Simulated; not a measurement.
def2 core potentials replace the inner electrons of Sn.

The numbers are results of PBE-D3(BJ)/def2-SVP, not measurements. No frequencies were computed at this level.

Input:
```yaml
crystal:
  periodic: [false, false, false]
  atoms:
    - { symbol: Sn, position_ang: [2.09, -0.0265, 0.8208] }
    - { symbol: O, position_ang: [0.6904, 1.5924, 0.8145] }
    - { symbol: Sn, position_ang: [-1.3946, 1.9852, 0.808] }
    - { symbol: O, position_ang: [-2.0382, 0.0014, 0.8131] }
    - { symbol: Sn, position_ang: [-1.3772, -1.996, 0.8061] }
    - { symbol: O, position_ang: [0.6922, -1.5939, 0.8143] }
    - { symbol: O, position_ang: [1.6282, -0.0029, -1.2831] }
    - { symbol: Sn, position_ang: [0.9371, 1.9929, -1.2884] }
    - { symbol: O, position_ang: [-1.1507, 1.6023, -1.264] }
    - { symbol: Sn, position_ang: [-2.5251, -0.0033, -1.2733] }
    - { symbol: O, position_ang: [-1.1578, -1.6016, -1.2745] }
    - { symbol: Sn, position_ang: [0.9274, -1.9884, -1.2766] }
    - { symbol: O, position_ang: [3.748, 1.366, 0.513] }
    - { symbol: O, position_ang: [2.9332, 2.79, -0.9822] }
    - { symbol: C, position_ang: [3.861, 2.3507, -0.2331] }
    - { symbol: H, position_ang: [4.8002, 2.9156, -0.2259] }
    - { symbol: O, position_ang: [0.602, 4.155, -0.9913] }
    - { symbol: O, position_ang: [-1.0621, 4.1497, 0.5284] }
    - { symbol: C, position_ang: [-0.2286, 4.7161, -0.231] }
    - { symbol: H, position_ang: [-0.2513, 5.8108, -0.2284] }
    - { symbol: O, position_ang: [-3.4191, 2.7878, 0.5129] }
    - { symbol: O, position_ang: [-4.2216, 1.3354, -0.9984] }
    - { symbol: C, position_ang: [-4.3111, 2.3731, -0.2549] }
    - { symbol: H, position_ang: [-5.2585, 2.9048, -0.2394] }
    - { symbol: O, position_ang: [-4.2132, -1.3695, -0.9857] }
    - { symbol: O, position_ang: [-3.4132, -2.775, 0.5223] }
    - { symbol: C, position_ang: [-4.3219, -2.3805, -0.2165] }
    - { symbol: H, position_ang: [-5.246, -2.8958, -0.222] }
    - { symbol: O, position_ang: [-1.0494, -4.1521, 0.5146] }
    - { symbol: O, position_ang: [0.592, -4.132, -1.0038] }
    - { symbol: C, position_ang: [-0.2324, -4.7289, -0.2311] }
    - { symbol: H, position_ang: [-0.2207, -5.8182, -0.2506] }
    - { symbol: O, position_ang: [2.9498, -2.7769, -0.9817] }
    - { symbol: O, position_ang: [3.7785, -1.3608, 0.5255] }
    - { symbol: C, position_ang: [3.863, -2.3551, -0.2413] }
    - { symbol: H, position_ang: [4.802, -2.9044, -0.2279] }
    - { symbol: H, position_ang: [-1.723, 2.6207, 2.391] }
    - { symbol: H, position_ang: [-1.7103, -2.6174, 2.3726] }
    - { symbol: H, position_ang: [1.2664, 2.6005, -2.8655] }
    - { symbol: H, position_ang: [-3.2124, 0.0098, -2.8557] }
    - { symbol: H, position_ang: [1.2627, -2.605, -2.8423] }
    - { symbol: C, position_ang: [2.9583, 0.0196, 2.7753] }
    - { symbol: H, position_ang: [2.8175, -0.9634, 3.2927] }
    - { symbol: H, position_ang: [2.5125, 0.784, 3.4015] }
    - { symbol: H, position_ang: [4.0259, 0.1839, 2.742] }
basis:
  gaussian: { orbitals: def2-svp }
hamiltonian:
  xc: pbe
  dispersion: d3bj
relax:
  max_steps: 150
  f_tol: 0.02
scf:
  lower_state_search: light
```

Output:

```
[...]
relax step   8: F+E_penalty+E_count = -79258.14634028 eV  Δ(F+E_penalty+E_count) = -9.312e-4 eV  max|allowed force component| = 1.134e-2 eV/Å  Δτ_max = 0.0352 Å  (36 SCF iters, accepted)
these checks for a lower state are left out or cut short: starts, cluster_reference, orbital_swaps, neighbouring_geometries, increment
6238 factors; their error is unknown
mean field -79255.86219173 eV, -2912.5992139933 hartree, gradient 1.4e-5 eV, S^2 0.000000; 0 other end points of the search recorded, 0 dependent functions left out
reference -79255.86228169 eV, -2912.5992172990 hartree; 166, 166 occupied and 410, 410 virtual orbitals, 6238 factors
relax step   9: F+E_penalty+E_count = -79258.14657752 eV  Δ(F+E_penalty+E_count) = -2.372e-4 eV  max|allowed force component| = 2.208e-2 eV/Å  Δτ_max = 0.0361 Å  (36 SCF iters, accepted)
these checks for a lower state are left out or cut short: starts, cluster_reference, orbital_swaps, neighbouring_geometries, increment
6238 factors; their error is unknown
mean field -79255.86187402 eV, -2912.5992023174 hartree, gradient 1.4e-5 eV, S^2 0.000000; 0 other end points of the search recorded, 0 dependent functions left out
reference -79255.86196395 eV, -2912.5992056225 hartree; 166, 166 occupied and 410, 410 virtual orbitals, 6238 factors
relax step  10: F+E_penalty+E_count = -79258.14650211 eV  Δ(F+E_penalty+E_count) = +7.541e-5 eV  max|allowed force component| = 4.429e-2 eV/Å  Δτ_max = 0.0293 Å  (36 SCF iters, rejected (line search))
these checks for a lower state are left out or cut short: starts, cluster_reference, orbital_swaps, neighbouring_geometries, increment
6238 factors; their error is unknown
mean field evaluation 96: about -79255.8622 eV, gradient 2.3e-3 eV
mean field -79255.86215996 eV, -2912.5992128257 hartree, gradient 1.5e-5 eV, S^2 0.000000; 0 other end points of the search recorded, 0 dependent functions left out
reference -79255.86224991 eV, -2912.5992161312 hartree; 166, 166 occupied and 410, 410 virtual orbitals, 6238 factors
relax step  11: F+E_penalty+E_count = -79258.14668493 eV  Δ(F+E_penalty+E_count) = -1.074e-4 eV  max|allowed force component| = 7.396e-3 eV/Å  Δτ_max = 0.0146 Å  (30 SCF iters, accepted)
these checks for a lower state are left out or cut short: starts, cluster_reference, orbital_swaps, neighbouring_geometries, increment
6238 factors; their error is unknown
mean field -79255.86204151 eV, -2912.5992084729 hartree, gradient 1.3e-5 eV, S^2 0.000000; 0 other end points of the search recorded, 0 dependent functions left out
reference -79255.86213145 eV, -2912.5992117780 hartree; 166, 166 occupied and 410, 410 virtual orbitals, 6238 factors
relax step  12: F+E_penalty+E_count = -79258.14676756 eV  Δ(F+E_penalty+E_count) = -8.263e-5 eV  max|allowed force component| = 1.780e-2 eV/Å  Δτ_max = 0.0281 Å  (36 SCF iters, accepted)
these checks for a lower state are left out or cut short: starts, cluster_reference, orbital_swaps, neighbouring_geometries, increment
6238 factors; their error is unknown
mean field -79255.86190992 eV, -2912.5992036367 hartree, gradient 1.4e-5 eV, S^2 0.000000; 0 other end points of the search recorded, 0 dependent functions left out
reference -79255.86199985 eV, -2912.5992069418 hartree; 166, 166 occupied and 410, 410 virtual orbitals, 6238 factors
relax step  13: F+E_penalty+E_count = -79258.14684350 eV  Δ(F+E_penalty+E_count) = -7.594e-5 eV  max|allowed force component| = 2.679e-2 eV/Å  Δτ_max = 0.0320 Å  (36 SCF iters, accepted)
these checks for a lower state are left out or cut short: starts, cluster_reference, orbital_swaps, neighbouring_geometries, increment
6238 factors; their error is unknown
mean field -79255.86198236 eV, -2912.5992062990 hartree, gradient 2.1e-5 eV, S^2 0.000000; 0 other end points of the search recorded, 0 dependent functions left out
reference -79255.86207230 eV, -2912.5992096043 hartree; 166, 166 occupied and 410, 410 virtual orbitals, 6238 factors
relax step  14: F+E_penalty+E_count = -79258.14693346 eV  Δ(F+E_penalty+E_count) = -8.996e-5 eV  max|allowed force component| = 3.264e-2 eV/Å  Δτ_max = 0.0151 Å  (28 SCF iters, accepted)
these checks for a lower state are left out or cut short: starts, cluster_reference, orbital_swaps, neighbouring_geometries, increment
6238 factors; their error is unknown
mean field -79255.86223228 eV, -2912.5992154832 hartree, gradient 1.4e-5 eV, S^2 0.000000; 0 other end points of the search recorded, 0 dependent functions left out
reference -79255.86232224 eV, -2912.5992187894 hartree; 166, 166 occupied and 410, 410 virtual orbitals, 6238 factors
relax step  15: F+E_penalty+E_count = -79258.14706977 eV  Δ(F+E_penalty+E_count) = -1.363e-4 eV  max|allowed force component| = 4.653e-2 eV/Å  Δτ_max = 0.0325 Å  (35 SCF iters, accepted)
these checks for a lower state are left out or cut short: starts, cluster_reference, orbital_swaps, neighbouring_geometries, increment
6238 factors; their error is unknown
mean field evaluation 128: about -79255.8623 eV, gradient 1.0e-3 eV
mean field -79255.86231530 eV, -2912.5992185345 hartree, gradient 1.2e-5 eV, S^2 0.000000; 0 other end points of the search recorded, 0 dependent functions left out
reference -79255.86240528 eV, -2912.5992218411 hartree; 166, 166 occupied and 410, 410 virtual orbitals, 6238 factors
relax step  16: F+E_penalty+E_count = -79258.14715195 eV  Δ(F+E_penalty+E_count) = -8.217e-5 eV  max|allowed force component| = 4.703e-2 eV/Å  Δτ_max = 0.0167 Å  (29 SCF iters, accepted)
these checks for a lower state are left out or cut short: starts, cluster_reference, orbital_swaps, neighbouring_geometries, increment
6238 factors; their error is unknown
mean field -79255.86228458 eV, -2912.5992174055 hartree, gradient 1.4e-5 eV, S^2 0.000000; 0 other end points of the search recorded, 0 dependent functions left out
reference -79255.86237461 eV, -2912.5992207141 hartree; 166, 166 occupied and 410, 410 virtual orbitals, 6238 factors
relax step  17: F+E_penalty+E_count = -79258.14691280 eV  Δ(F+E_penalty+E_count) = +2.391e-4 eV  max|allowed force component| = 9.506e-2 eV/Å  Δτ_max = 0.0709 Å  (34 SCF iters, rejected (line search))
these checks for a lower state are left out or cut short: starts, cluster_reference, orbital_swaps, neighbouring_geometries, increment
6238 factors; their error is unknown
mean field -79255.86271709 eV, -2912.5992332997 hartree, gradient 1.4e-5 eV, S^2 0.000000; 0 other end points of the search recorded, 0 dependent functions left out
reference -79255.86280709 eV, -2912.5992366072 hartree; 166, 166 occupied and 410, 410 virtual orbitals, 6238 factors
relax step  18: F+E_penalty+E_count = -79258.14733443 eV  Δ(F+E_penalty+E_count) = -1.825e-4 eV  max|allowed force component| = 3.877e-2 eV/Å  Δτ_max = 0.0348 Å  (35 SCF iters, accepted)
these checks for a lower state are left out or cut short: starts, cluster_reference, orbital_swaps, neighbouring_geometries, increment
6238 factors; their error is unknown
mean field -79255.86246314 eV, -2912.5992239673 hartree, gradient 1.4e-5 eV, S^2 0.000000; 0 other end points of the search recorded, 0 dependent functions left out
reference -79255.86255320 eV, -2912.5992272770 hartree; 166, 166 occupied and 410, 410 virtual orbitals, 6238 factors
relax step  19: F+E_penalty+E_count = -79258.14705320 eV  Δ(F+E_penalty+E_count) = +2.812e-4 eV  max|allowed force component| = 8.617e-2 eV/Å  Δτ_max = 0.0671 Å  (34 SCF iters, rejected (line search))
these checks for a lower state are left out or cut short: starts, cluster_reference, orbital_swaps, neighbouring_geometries, increment
6238 factors; their error is unknown
mean field -79255.86260456 eV, -2912.5992291646 hartree, gradient 1.3e-5 eV, S^2 0.000000; 0 other end points of the search recorded, 0 dependent functions left out
reference -79255.86269459 eV, -2912.5992324730 hartree; 166, 166 occupied and 410, 410 virtual orbitals, 6238 factors
relax step  20: F+E_penalty+E_count = -79258.14753867 eV  Δ(F+E_penalty+E_count) = -2.042e-4 eV  max|allowed force component| = 2.070e-2 eV/Å  Δτ_max = 0.0329 Å  (36 SCF iters, accepted)
these checks for a lower state are left out or cut short: starts, cluster_reference, orbital_swaps, neighbouring_geometries, increment
6238 factors; their error is unknown
mean field evaluation 160: about -79256.0407 eV, gradient 1.0e0 eV
mean field -79255.86276672 eV, -2912.5992351236 hartree, gradient 1.4e-5 eV, S^2 0.000000; 0 other end points of the search recorded, 0 dependent functions left out
reference -79255.86285678 eV, -2912.5992384333 hartree; 166, 166 occupied and 410, 410 virtual orbitals, 6238 factors
relax step  21: F+E_penalty+E_count = -79258.14768519 eV  Δ(F+E_penalty+E_count) = -1.465e-4 eV  max|allowed force component| = 1.599e-2 eV/Å  Δτ_max = 0.0315 Å  (36 SCF iters, accepted)
6238 factors; their error is unknown
mean field evaluation 192: about -79255.8628 eV, gradient 2.2e-4 eV
mean field -79255.86276672 eV, -2912.5992351236 hartree, gradient 1.5e-5 eV, S^2 0.000000; 1 other end points of the search recorded, 0 dependent functions left out
reference -79255.86285678 eV, -2912.5992384333 hartree; 166, 166 occupied and 410, 410 virtual orbitals, 6238 factors
Total energy: -79258.14777525 eV, -2912.6832076385 hartree
Atom 0 at     2.102267     0.000686     0.893434 Å, force     0.001634     0.000475     0.003906 eV/Å
Atom 1 at     0.825592     1.699152     0.652033 Å, force    -0.002013    -0.002436    -0.000422 eV/Å
Atom 2 at    -1.261951     1.950019     0.962861 Å, force    -0.000015     0.005580     0.007607 eV/Å
Atom 3 at    -2.093522     0.002382     0.732349 Å, force     0.002869    -0.000521    -0.006219 eV/Å
Atom 4 at    -1.266702    -1.946784     0.965965 Å, force     0.002147    -0.006222     0.005148 eV/Å
Atom 5 at     0.820409    -1.695812     0.656504 Å, force     0.000184     0.002334    -0.001878 eV/Å
Atom 6 at     1.751958    -0.001551    -1.218574 Å, force    -0.002585    -0.000016    -0.001228 eV/Å
Atom 7 at     0.923650     1.944436    -1.465806 Å, force     0.001972     0.001158    -0.004865 eV/Å
Atom 8 at    -1.170995     1.687409    -1.158428 Å, force     0.001753    -0.001753     0.002941 eV/Å
Atom 9 at    -2.450409     0.001158    -1.378884 Å, force    -0.005148    -0.000848    -0.007444 eV/Å
Atom 10 at    -1.173573    -1.686815    -1.156391 Å, force    -0.002821     0.003951     0.002811 eV/Å
Atom 11 at     0.920970    -1.946703    -1.460955 Å, force     0.001506    -0.002678    -0.001533 eV/Å
Atom 12 at     3.777069     1.414187     0.510400 Å, force     0.000044     0.000445     0.003246 eV/Å
Atom 13 at     2.988553     2.695443    -1.210328 Å, force     0.001082     0.000319     0.003695 eV/Å
Atom 14 at     3.855671     2.323321    -0.365676 Å, force     0.000562    -0.003217    -0.010038 eV/Å
Atom 15 at     4.828506     2.878076    -0.402031 Å, force    -0.001463     0.002380     0.004338 eV/Å
Atom 16 at     0.543929     4.103732    -1.145022 Å, force     0.000644     0.000281     0.000092 eV/Å
Atom 17 at    -0.896816     4.107209     0.630300 Å, force     0.001682     0.002415    -0.001834 eV/Å
Atom 18 at    -0.177076     4.649132    -0.259516 Å, force    -0.002273    -0.002405     0.002042 eV/Å
Atom 19 at    -0.179645     5.769401    -0.262876 Å, force     0.000656     0.000024    -0.000686 eV/Å
Atom 20 at    -3.329331     2.695226     0.706847 Å, force    -0.001185     0.000766    -0.001714 eV/Å
Atom 21 at    -4.119049     1.409838    -1.010548 Å, force     0.000869     0.001795     0.001327 eV/Å
Atom 22 at    -4.195659     2.323450    -0.138181 Å, force    -0.001360    -0.003502     0.000591 eV/Å
Atom 23 at    -5.166550     2.881483    -0.109108 Å, force     0.001051     0.001580    -0.000078 eV/Å
Atom 24 at    -4.121702    -1.403919    -1.012248 Å, force    -0.000914     0.000024     0.004694 eV/Å
Atom 25 at    -3.335152    -2.690167     0.705763 Å, force    -0.001003     0.002219     0.002606 eV/Å
Atom 26 at    -4.200187    -2.317631    -0.139949 Å, force     0.002356    -0.003673    -0.009215 eV/Å
Atom 27 at    -5.171010    -2.875920    -0.113495 Å, force    -0.000736     0.001460     0.002802 eV/Å
Atom 28 at    -0.903895    -4.105160     0.634196 Å, force     0.002911    -0.001989     0.001738 eV/Å
Atom 29 at     0.538231    -4.104987    -1.139698 Å, force     0.003502    -0.001331     0.002509 eV/Å
Atom 30 at    -0.185045    -4.648874    -0.254987 Å, force    -0.011224     0.003045    -0.006603 eV/Å
Atom 31 at    -0.192023    -5.769129    -0.260151 Å, force     0.004617    -0.000040     0.002603 eV/Å
Atom 32 at     2.984141    -2.700586    -1.196816 Å, force    -0.001920    -0.000091     0.000934 eV/Å
Atom 33 at     3.774503    -1.415072     0.520250 Å, force    -0.000712    -0.001379     0.000270 eV/Å
Atom 34 at     3.850744    -2.328426    -0.351780 Å, force     0.003943     0.004540    -0.005421 eV/Å
Atom 35 at     4.821279    -2.887505    -0.383070 Å, force    -0.001232    -0.002313     0.003024 eV/Å
Atom 36 at    -1.317585     2.127707     2.672077 Å, force     0.000329     0.000189     0.000124 eV/Å
Atom 37 at    -1.328053    -2.126855     2.674295 Å, force     0.000591     0.000158     0.000182 eV/Å
Atom 38 at     0.980681     2.118603    -3.173788 Å, force     0.000237    -0.000071    -0.000113 eV/Å
Atom 39 at    -2.712252     0.001488    -3.076694 Å, force     0.000258    -0.000034    -0.000375 eV/Å
Atom 40 at     0.981856    -2.124505    -3.168481 Å, force    -0.000128     0.000031     0.000183 eV/Å
Atom 41 at     2.383587    -0.004025     3.018846 Å, force    -0.000383     0.000500     0.013240 eV/Å
Atom 42 at     2.392903    -1.052925     3.366355 Å, force     0.003186     0.015549    -0.004685 eV/Å
Atom 43 at     1.552178     0.559064     3.482550 Å, force     0.012519    -0.009137    -0.007318 eV/Å
Atom 44 at     3.349408     0.490849     3.228454 Å, force    -0.015988    -0.007563    -0.000990 eV/Å
Dipole moment:     0.110719     0.000498     0.199850 e Å
```

Cost: roughly 50 core-minutes.
